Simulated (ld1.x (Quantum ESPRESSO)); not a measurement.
**How hard is this hydrogen (H) ultrasoft potential?**

H, ultrasoft, made with ld1.x (Quantum ESPRESSO) 7.5 (PW91, scalar-relativistic). Core none, reference 1s1. Waves: 1s (bound): rcut 0.60, rcutus 0.75 bohr; 1s channel at 1.1 Ry: rcut 0.60, rcutus 0.75 bohr; 2p channel at -0.1 Ry: rcut 0.60, rcutus 0.70 bohr; 2p channel at 2.4 Ry: rcut 0.60, rcutus 0.70 bohr. Local part: all-electron potential smoothed inside 0.75 bohr (lloc = -1). Core correction: none. Augmentation charge: PSQ, inside the norm-conserving radii.

The pseudo-atom Hamiltonian at the reference potential is diagonalised in spherical Bessel functions j_l(qr) that vanish at 20 bohr, with q² up to the cutoff. All-electron valence levels (Ry): 1s -0.4811.

Q: How do the lowest levels (Ry) of each channel move with the cutoff, and are there ghosts?

A:

```tsv
cutoff (Ry)	s #1	p #1	p #2	d #1	d #2	f #1	Σ f·Δε (mRy)
8	-0.4218	0.0325	0.0972	0.0809	0.1892	0.1216	59.3
10	-0.4351	0.0325	0.0971	0.0809	0.1892	0.1216	46.0
15	-0.4536	0.0325	0.0971	0.0809	0.1892	0.1216	27.5
18	-0.4626	0.0325	0.0971	0.0809	0.1892	0.1216	18.5
25	-0.4704	0.0325	0.0971	0.0809	0.1892	0.1216	10.6
30	-0.4742	0.0325	0.0971	0.0809	0.1892	0.1216	6.9
35	-0.4767	0.0325	0.0971	0.0809	0.1892	0.1216	4.3
45	-0.4792	0.0325	0.0971	0.0809	0.1892	0.1216	1.9
50	-0.4800	0.0325	0.0971	0.0809	0.1892	0.1216	1.1
60	-0.4806	0.0325	0.0971	0.0809	0.1892	0.1216	0.5
70	-0.4809	0.0325	0.0971	0.0809	0.1892	0.1216	0.2
400	-0.4811	0.0325	0.0971	0.0809	0.1892	0.1216	0.0
```

Result: no extra level below or beside the all-electron valence levels (s, p, d, f tested); 10 mRy is reached at 30 Ry and 1 mRy at 55 Ry.

Time and hardware: the run behind this took 0.39 s (wall time) on one thread (processor not recorded).
